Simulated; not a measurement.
**CH4FOSi (SMILES [CH2][SiH](O)F): methods side by side**

CH4FOSi has 8 atoms, charge 0, and is taken as a doublet. SMILES: `[CH2][SiH](O)F`. The shape was relaxed beforehand at r2SCAN/def2-SVP. This is one conformer, not always the lowest.

| atom | x (Å) | y (Å) | z (Å) |
| --- | --- | --- | --- |
| C | -1.1450 | 0.4978 | 0.2132 |
| Si | 0.3663 | -0.2858 | -0.4878 |
| O | 1.3678 | -0.8877 | 0.6832 |
| F | 1.1258 | 0.8695 | -1.3463 |
| H | -1.4913 | 1.4930 | -0.0903 |
| H | -1.7939 | -0.0099 | 0.9372 |
| H | 0.1011 | -1.4252 | -1.3953 |
| H | 1.5615 | -0.3090 | 1.4302 |

Quantity: the adiabatic ionisation energy (to the singlet cation, shapes relaxed at r2SCAN/def2-SVP, no zero-point term), in eV. The values are calculated.

```csv
level,kind,program,value (eV),less CCSD(T)/def2-SVP,CPU time (all runs)
UHF/def2-SVP,Hartree–Fock,unnamed code,8.60,+0.34,2 s
USVWN5/def2-SVP,LDA,unnamed code,7.89,-0.37,2.1 s
UPBE/def2-SVP,GGA,unnamed code,8.16,-0.10,4.5 s
UB3LYP/def2-SVP,global hybrid,unnamed code,8.46,+0.20,5.5 s
UPBE0-D4/def2-SVP,global hybrid,unnamed code,8.43,+0.17,5.2 s
UCAM-B3LYP/def2-SVP,range-separated hybrid,unnamed code,8.47,+0.21,7.1 s
RPA@PBE/def2-SVP,RPA,unnamed code,8.29,+0.03,6.6 s
UMP2/def2-SVP,perturbation theory,unnamed code,8.21,-0.05,2.3 s
UCCSD(T)/def2-SVP,coupled cluster or CI,unnamed code,8.26,0.00,20 s
```

UCCSD(T)/def2-SVP is the highest level here, not the true value. The values span 7.89 to 8.60 eV. CPU times are rough (shared hosts, several kinds of processor): they show what a rung costs within a factor of a few.

Hardware used for the timed runs behind this: one thread of Intel Xeon Platinum 8259CL (Skylake/Cascade Lake). The machines were shared with other jobs. The program was a development build.
